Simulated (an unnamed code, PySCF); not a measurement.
Ga(H)2(Me)(PH3) (CH8GaP), SMILES P.[CH3][GaH2] (of its parts, which are bonded in the computed structure), neutral, multiplicity 1. Atoms are numbered in the order given.

```xyz
11

Ga    -0.5674    -0.2090     0.6328
H     -0.0061    -1.4026     1.4969
H     -1.9556    -0.4142    -0.0863
C      0.0354     1.6363     1.0427
H     -0.5077     1.9954     1.9334
H     -0.1808     2.3426     0.2252
H      1.1108     1.6870     1.2770
P      0.8646    -0.6800    -1.4245
H      2.2806    -0.6374    -1.3202
H      0.7352     0.1453    -2.5735
H      0.7576    -1.9364    -2.0770
```

The structure is a stationary point at r2SCAN-D4/def2-SVP. The structure was generated by enumeration; whether it is a known compound was not checked.

Two levels are set side by side: PBE-D3(BJ)/def2-SVP (unnamed code) and r2SCAN-D4/def2-SVP (unnamed code). Each level has its own optimised geometry; the coordinates shown are those of the second. Frequencies come from the Hessian of PySCF at each geometry. Differences are taken from unrounded values.

| quantity | r2SCAN-D4 |
|---|---|
| mean bond length (Å) | 1.526 |
| bond Ga1–C4 (Å) | 1.984 |
| bond Ga1–P8 (Å) | 2.550 |
| bond Ga1–H2 (Å) | 1.577 |
| bond Ga1–H3 (Å) | 1.577 |
| bond C4–H5 (Å) | 1.103 |
| bond C4–H6 (Å) | 1.102 |
| bond C4–H7 (Å) | 1.102 |
| bond P8–H9 (Å) | 1.421 |
| bond P8–H10 (Å) | 1.421 |
| bond P8–H11 (Å) | 1.420 |
| highest harmonic wavenumber (cm⁻¹) | 3139 |
| mean harmonic wavenumber (cm⁻¹) | 1224 |
| zero-point energy (kcal/mol) | 47.24 |

Question: What does PBE-D3(BJ) give, and how far is it from r2SCAN-D4? (Estimate from the structure and the level; the computed values follow.)

Answer: 
```tsv
quantity	PBE-D3(BJ)	PBE-D3(BJ) minus r2SCAN-D4
mean bond length (Å)	1.537	0.012
bond Ga1–C4 (Å)	1.998	0.014
bond Ga1–P8 (Å)	2.567	0.017
bond Ga1–H2 (Å)	1.592	0.015
bond Ga1–H3 (Å)	1.592	0.015
bond C4–H5 (Å)	1.110	0.007
bond C4–H6 (Å)	1.108	0.007
bond C4–H7 (Å)	1.108	0.007
bond P8–H9 (Å)	1.432	0.011
bond P8–H10 (Å)	1.432	0.011
bond P8–H11 (Å)	1.431	0.011
highest harmonic wavenumber (cm⁻¹)	3079	-60
mean harmonic wavenumber (cm⁻¹)	1191	-33
zero-point energy (kcal/mol)	45.96	-1.28
```
